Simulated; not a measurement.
The numbers below are computed, except where a source is named.
Species: Mt. Configuration: [Rn] 5f14 6d5 7s2 6f2 (a chosen configuration; the ground configuration is not known). Code: a radial shooting solver on a logarithmic mesh with Libxc functionals. Model: Dirac Kohn-Sham, LDA (Slater exchange, Perdew-Wang correlation), spin-unpolarised, spherical densities, point nucleus; open shells fill j = l - 1/2 first.

Radial electron density D(r) = 4 pi r^2 rho(r):

r (bohr)  D(r) (e/bohr)
0.003279          165.5
0.00391           178.6
0.004662          188.1
0.005604          192.9
0.006683          192.0
0.007969          185.9
0.009502          176.6
0.01142           166.8
0.01362           161.9
0.01624           165.2
0.01937           178.0
0.02328           197.8
0.02776           214.4
0.0331            219.5
0.03947           209.3
0.04744           190.5
0.05657           181.1
0.06746           191.5
0.08044           213.3
0.09669           221.2
0.1153            198.6
0.1375            164.4
0.1639            152.0
0.1971            166.2
0.235             169.4
0.2802            138.2
0.3341            94.00
0.4016            69.94
0.4789            68.58
0.5711            66.46
0.681             54.66
0.8186            39.22
0.9761            27.50
1.164             18.97
1.388             12.61
1.668             7.943
1.989             4.986
2.372             2.958
2.829             1.545
3.4              0.6478
4.054            0.2559
4.835            0.1421
5.765            0.1448
6.929            0.1795
8.263            0.2042
9.853            0.1999
11.75            0.1608
14.12           0.09830
16.84           0.04497
20.08           0.01435
23.95          0.003064
28.78         0.0003850

D(r) has 6 maxima, at r = 0.00593, 0.0321, 0.0929, 0.220, 0.507, 8.88 bohr, and minima at 0.0140, 0.0566, 0.160, 0.442, 5.20 bohr, inside which lie 2.21, 10.59, 30.27, 63.92, 107.18 electrons.

The calculation behind this needed 0.23 s (wall time) on one thread (processor not recorded).
